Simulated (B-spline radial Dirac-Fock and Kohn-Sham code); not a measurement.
**Core and valence levels of Bk⁷¹⁺**

System: Bk⁷¹⁺, configuration 1s2 2s2 2p6 3s2 3p6 3d8; nuclear rms radius 5.8153 fm (A = 247).

Input of the calculation (task.json; shells as n, l, electrons):

```json
{"items": [{
  "Z": 97,
  "q": 71,
  "cfg": [[1, 0, 2], [2, 0, 2], [2, 1, 6], [3, 0, 2], [3, 1, 6], [3, 2, 8]],
  "A": 247,
  "rrms": 5.8153,
  "do": ["binding"]
}]}
```

Run with: `python xray_run.py task.json out`

Method: ΔSCF Dirac-Fock with Breit, self-energy and vacuum polarisation, finite nucleus, configuration average. Computed with a radial finite-basis atomic code. Correlation and solid-state effects are left out. Energies are counted from the vacuum level.

All terms are in eV, carry their sign (relaxation lowers the binding energy) and add up to the binding energy; ⟨r⟩ is the mean radius of the orbital in the initial state.

| subshell | −ε (Koopmans) | relaxation | Breit | QED | binding energy | ⟨r⟩ (bohr) |
| --- | --- | --- | --- | --- | --- | --- |
| K | 137744.2 | -57.05 | -575.11 | -310.48 | 136801.6 | 0.013 |
| L1 | 30511.6 | -18.77 | -74.77 | -53.86 | 30364.2 | 0.052 |
| L2 | 29657.5 | -23.72 | -122.72 | -6.03 | 29505.0 | 0.042 |
| L3 | 24615.3 | -18.06 | -62.64 | -7.71 | 24526.9 | 0.052 |
| M1 | 11288.0 | -2.85 | -17.55 | -13.54 | 11254.1 | 0.132 |
| M2 | 10917.6 | -3.62 | -28.35 | -2.12 | 10883.5 | 0.123 |
| M3 | 9651.1 | -2.52 | -14.16 | -2.47 | 9632.0 | 0.141 |
| M4,5 | 8978.3 | -3.51 | -10.32 | 0.21 | 8964.7 | 0.126 |

For the deepest level, K (1s), the Breit terms make up -0.420 % of the binding energy, QED -0.227 % and orbital relaxation -0.042 %.

Spin-orbit splittings: 2p 4978.1 eV, 3p 1251.6 eV.

Going to the tabulated ground configuration of the next ion removes an electron from M4,5 (3d), computed at 8964.7 eV. NIST lists 8850 ± 60 eV as the ionisation energy of this species (theoretical), -114.65 eV from the computed value. Where a p, d or f shell is open in either ion the computed value averages over both j values and all terms, while the table refers to the lowest levels; that difference holds spin-orbit splitting (largest in heavy or highly charged ions), term energies where several electrons share open shells, and correlation, and it can reach 10 % or more.
